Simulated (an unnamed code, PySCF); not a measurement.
C$_{6}$H$_{15}$N, charge -1, doublet, at the geometry of the source list (a state made from the parent by changing its charge; the spin is typed, not shown lowest) (a gas-phase anion, which may not be bound at this level), with bond 10-1 at 1.8 times its length. Base run: PySCF with CASSCF(5,6)/STO-3G.

The PySCF input:
```python
from pyscf import gto, scf, mcscf
import numpy

mol = gto.M(
    atom='''
C    -1.621800    2.019800   -0.064900
C    -0.538200    1.220700   -0.781100
N     0.277600    0.423900    0.120700
C    -0.464900   -0.537200    0.922000
C    -1.160200   -1.673800    0.164100
C     1.426500   -0.129500   -0.577300
C     2.441400   -0.778000    0.357400
H    -1.193700    2.547400    0.784400
H    -2.043600    2.750100   -0.753100
H    -3.075120    0.871220    0.564380
H    -0.999000    0.610200   -1.578000
H     0.139700    1.928900   -1.268900
H     0.234100   -0.959200    1.644400
H    -1.211200    0.021800    1.489900
H    -0.438900   -2.276900   -0.382500
H    -1.891400   -1.283700   -0.539700
H    -1.677200   -2.317800    0.871100
H     1.133300   -0.852000   -1.360900
H     1.915700    0.709000   -1.082700
H     2.078000   -1.723600    0.753300
H     3.362000   -0.973200   -0.188400
H     2.661000   -0.108600    1.185400
''',
    basis='sto-3g',
    charge=-1,
    spin=1,
    verbose=3,
)

mf = scf.ROHF(mol)
mf.kernel()
mc = mcscf.CASSCF(mf, 6, 5)
mc.fix_spin_(ss=0.75)
mc.kernel()
occ = numpy.linalg.eigvalsh(mc.fcisolver.make_rdm1(mc.ci, mc.ncas, mc.nelecas))[::-1]
ss = mc.fcisolver.spin_square(mc.ci, mc.ncas, mc.nelecas)[0]
print('natural occupations', occ.round(4), ' <S^2>', round(ss, 4))
```

Programs used: unnamed code, PySCF; a row that names a program was run with it.

The base run was repeated with changes; each row names its change, and settings that it needs were set with it.

```
change                                                ΔE vs base (kcal/mol)                      natural occupations  <S^2> of the state
----------------------------------------------------  ---------------------  ---------------------------------------  ------------------
base                                                                  0.000            1.98 1.98 1.00 0.02 0.02 0.00                0.75
fix_spin_ = off                                                       0.000            1.98 1.98 1.00 0.02 0.02 0.00                0.75
conv_tol = 1e-5                                                       0.001            1.98 1.98 1.00 0.02 0.02 0.00                0.75
code = unnamed; correction = SC-NEVPT2, all electrons                 -199.0                                        -                   -
code = unnamed                                                         0.028                                        -                   -
correction = SC-NEVPT2                                               -199.0            1.98 1.98 1.00 0.02 0.02 0.00                0.75
orbitals = fixed (CASCI); correction = SC-NEVPT2                     -195.8            2.00 2.00 1.00 0.00 0.00 0.00                0.75
active space = 7 electrons, 8 orbitals                               -14.17  1.98 1.98 1.98 1.00 0.02 0.02 0.02 0.00                0.75
active space = 3 electrons, 5 orbitals                                12.46                 1.98 1.00 0.02 0.00 0.00                0.75
active space = 3 electrons, 3 orbitals                                12.72                           1.98 1.00 0.02                0.75
solver = newton                                                       0.000            1.98 1.98 1.00 0.02 0.02 0.00                0.75
```

Active orbitals are taken around the Fermi level unless the row says otherwise; CASSCF can end in different local minima, and two programs can end on different orbitals. State-averaged rows give the lowest state.

Open shells are given as the SCF converged; they aren't shown to be the lowest states, and a large step between rows can be another state.

A gas-phase anion may not be bound at this level; its values then depend on the basis.
